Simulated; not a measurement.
Reactions of `C[SiH2][SiH2]C=N`.

Computed with an electronic-structure code on PBE0-D4/def2-TZVP structures; ΔE is electronic, products minus reactants. CCSD(T)/CBS is the MP2 limit (def2-TZVPP, def2-QZVPP) plus CCSD(T) − MP2 in def2-TZVPP, frozen cores. This one scheme is used for every species. Functionals use def2-TZVPP. B3LYP here is the variant with VWN-RPA as its local correlation; programs differ in this. For Ge outer-core shells are correlated without core-valence functions, which leaves a few kJ/mol of doubt a bond. Scalar relativity is left out up to krypton. Each species was taken in one conformer, which may not be the lowest.

```tsv
reaction	PBE-D4 (kJ/mol)	B3LYP-D4 (kJ/mol)	CCSD/CBS(def2) (kJ/mol)	CCSD(T)/CBS(def2) (kJ/mol)
`C[SiH2][SiH2]C=N` + `OC(F)(F)F` → `C[SiH2]OC(F)(F)F` + `N=C[SiH3]`	-65	-89	-93	-89
`C[SiH2][SiH2]C=N` + `N[SiH2][SiH](F)[SiH3]` → `C[SiH2][SiH](F)[SiH3]` + `N=C[SiH2][SiH2]N`	-7	-8	-7	-7
`C[SiH2][SiH2]C=N` + H–F → `C[SiH2][SiH2]F` + `C=N`	-115	-129	-129	-124
`C[SiH2][SiH2]C=N` + `CBF` → `CB[SiH2]C` + `N=C[SiH2]F`	61	53	45	47
`C[SiH2][SiH2]C=N` + `CC(O)[SiH3]` → `C[SiH2][SiH2]O` + `CC([SiH3])C=N`	-152	-158	-164	-163
`C[SiH2][SiH2]C=N` + `N[SiH2][SiH2]Cl` → `N=C[SiH2][SiH2]N` + `C[SiH2][SiH2]Cl`	-6	-5	-5	-5
`C[SiH2][SiH2]C=N` + `[SiH3]S` → `C[SiH2][SiH2]S` + `N=C[SiH3]`	3	4	4	4
`C[SiH2][SiH2]C=N` + `COB[SiH3]` → `C[SiH2]C=N` + `C[SiH2]OB[SiH3]`	-148	-167	-178	-175
`C[SiH2][SiH2]C=N` + `[OH][GeH2][F]` → `N=C[SiH2]F` + `C[SiH2][GeH2][OH]`	-55	-61	-66	-64
```

Largest T1 diagnostic: 0.014, for `COB[SiH3]`.

Wall times of runs on species here (2 to 14 atoms): PBE-D4/def2-TZVPP single point (25 runs), 0.2 to 7.5 s each on 2 to 4 threads, plus one NVIDIA H100 GPU for 2 of the runs; PBE0-D4/def2-TZVP vibrational analysis (18 runs), 1.2 s to 7.8 min each on 2 to 4 threads. They ran on various AMD EPYC, Arm Neoverse and Intel Xeon processors (where recorded). Some hosts and some GPUs were shared, and the program was a development build.
